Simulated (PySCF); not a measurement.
CH₃, charge +1, singlet, at a GFN2-xTB geometry (a state made from the parent by changing its charge); CCSD/def2-SVP (PySCF).

This input is right and runs as meant.

The PySCF input:
```python
from pyscf import gto, scf, cc

mol = gto.Mole()
mol.atom = '''
    C     0.00000000    0.00000000    0.00000000
    H    -0.02919909    1.10223453   -0.00753304
    H     0.96917603   -0.52580274    0.00772045
    H    -0.93997694   -0.57643180   -0.00018741
'''
mol.basis = 'def2-svp'
mol.charge = 1
mol.verbose = 4
mol.build()

mf = scf.RHF(mol)
mf.kernel()

mycc = cc.CCSD(mf)
mycc.kernel()
print('E(CCSD) = %.10f' % mycc.e_tot)
mf.analyze()
```

It converges to -39.33471 Eh.

Edit:
```diff
-    H    -0.93997694   -0.57643180   -0.00018741
+H    -0.93997694   -0.57643180
 '''
```

**Question.** What happens when this is run?

**Answer.** The z coordinate of atom 4 was lost. The program stops before any SCF cycle: `ValueError: Coordinates error in H    -0.93997694   -0.57643180`.

Edit:
```diff
-    H    -0.93997694   -0.57643180   -0.00018741
+H    -0,93997694   -0.57643180   -0.00018741
 '''
```

**Question.** Predict the outcome of the edited job.

**Answer.** A coordinate of atom 4 has a decimal comma. The run doesn't converge: `SCF not converged.`.

Edit:
```diff
 mol.charge = 1
+mol.unit = 'Bohr'
 mol.build()
```

**Question.** What happens when this is run?

**Answer.** unit='Bohr' was typed over coordinates in ångström. The run ends without an error, but with the wrong result: -37.67322 Eh against -39.33471 Eh for the correct input (1042.6 kcal/mol). Signs: nuclear repulsion 17.90 Eh in place of 9.47 Eh.

Edit:
```diff
 mycc = cc.CCSD(mf)
+mycc.max_cycle = 3
 mycc.kernel()
```

**Question.** Predict the outcome of the edited job.

**Answer.** mycc.max_cycle is too small. The run doesn't converge: `CCSD not converged`.
